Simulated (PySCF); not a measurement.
These 2 structures share the formula C4H11Sb. Computed, not measured: PBE0-D3(BJ)/def2-SVP geometry optimisation, gas phase, def2 core potentials past Kr in PySCF. Energies are electronic, without zero-point or thermal terms, for one conformer each. No frequencies were run at this level. Point groups hold within 0.08 Å.

**Question.** Order them by energy at this level, lowest first, and give relative energies in kcal/mol.
A. SbMe2Et (`C[CH2][Sb]([CH3])[CH3]`)
B. SbH2(tBu) (`[SbH2][C](C)(C)C`)

**Answer.** A (0.0), B (3.7).

```json
{"SMILES": "C[CH2][Sb]([CH3])[CH3]", "E (Eh)": "-398.98720", "E rel (kcal/mol)": "0.0", "dipole (D)": "0.69", "point group": "C1", "A, B, C (MHz)": "3618, 1900, 1686"}
{"SMILES": "[H][Sb]([H])[C](C)(C)C", "E (Eh)": "-398.98126", "E rel (kcal/mol)": "3.7", "dipole (D)": "0.94", "point group": "Cs", "A, B, C (MHz)": "4334, 1513, 1512"}
```

**Question.** How do the relative energies change in single points at PBE0/pcSseg-1 (def2-TZVP on Sb) (no added dispersion term) on the same geometries?

**Answer.** 
```csv
SMILES,PBE0-D3(BJ)/def2-SVP (kcal/mol),PBE0/pcSseg-1 (def2-TZVP on Sb) (kcal/mol),shift
C[CH2][Sb]([CH3])[CH3],0.0,0.0,0.0
[H][Sb]([H])[C](C)(C)C,3.7,8.1,+4.4
```

Each column counts from its own lowest isomer. The order is unchanged; the largest shift is 4.4 kcal/mol.

**Question.** As an exercise, what shares would exp(−E/RT) give at 1000 K from these electronic energies alone (no entropy, no degeneracies)?

**Answer.** RT = 1.987 kcal/mol: C[CH2][Sb]([CH3])[CH3] 86.7 %, [H][Sb]([H])[C](C)(C)C 13.3 %.

Wall times with 16 atoms in the input: PBE0/pcSseg-1 Sb:def2-TZVP NMR shielding (2 runs), 26 s each; PBE0-D3(BJ)/def2-SVP geometry optimisation (2 runs), 54 to 55 s each. They ran on one thread of Arm Neoverse V1 or Arm Neoverse V2. The times give a sense of scale, and aren't a controlled comparison. The hosts were shared, so the times are rough.
